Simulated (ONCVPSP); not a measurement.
How hard is this barium ONCV potential?

```json
{"Element": "barium (Ba)", "Generator": "ONCVPSP 4.0.1", "Type": "optimised norm-conserving Vanderbilt (ONCV)", "Functional": "PBE", "Relativity": "scalar-relativistic", "Frozen core": "[Kr] 4d10 5s2", "Valence charge": "8", "Reference configuration": "5p6 6s2", "Partial waves": "6s: rc 3.85 bohr, ncon 3, nbas 8, qcut 1.6 1/bohr, 2 projectors, debl 2 Ha; 5p: rc 2.10 bohr, ncon 4, nbas 7, qcut 3.8 1/bohr, 2 projectors, debl 3.3 Ha; d scattering state at 0.02 Ha: rc 3.35 bohr, ncon 4, nbas 7, qcut 2.9 1/bohr, 2 projectors, debl 0.9 Ha", "Local potential": "polynomial inside 1.65 bohr (lpopt 4, dvloc0 1 Ha)", "Core correction": "Teter function, fcfact 3.25, rcfact 1.25"}
```

In the d channel the program set the typed energies aside and used -0.074, 0.826 Ha.

Question: For each optimised wave give the share of its norm inside rc, the residual kinetic energy above qcut (Ha) and the cutoffs (Ha) for errors of 10, 1, 0.1 and 0.01 mHa per electron.

Answer:

```tsv
wave	norm inside rc	residual KE	10 mHa	1 mHa	0.1 mHa	0.01 mHa
6s	0.300	3.3e-04	0.6	1.1	2.6	11.9
s projector 2	0.221	3.0e-01	11.6	19.9	38.3	84.3
5p	0.655	3.4e-03	3.6	17.0	32.0	39.2
p projector 2	0.141	3.2e-02	9.4	32.7	42.5	47.7
d projector 1	0.536	1.0e-03	3.0	4.2	12.5	15.6
d projector 2	0.181	6.3e-03	3.8	5.6	10.7	17.4
```

The occupied waves need 17 Ha and 32 Ha for 1 and 0.1 mHa. Note: no bound ghost flagged; GHOST(+) flagged for s at 66.7 eV. 3 of 4 tests not solved or not reliable.

Time and hardware: the ONCVPSP run behind this took 3.9 s of wall time on one thread (processor not recorded).
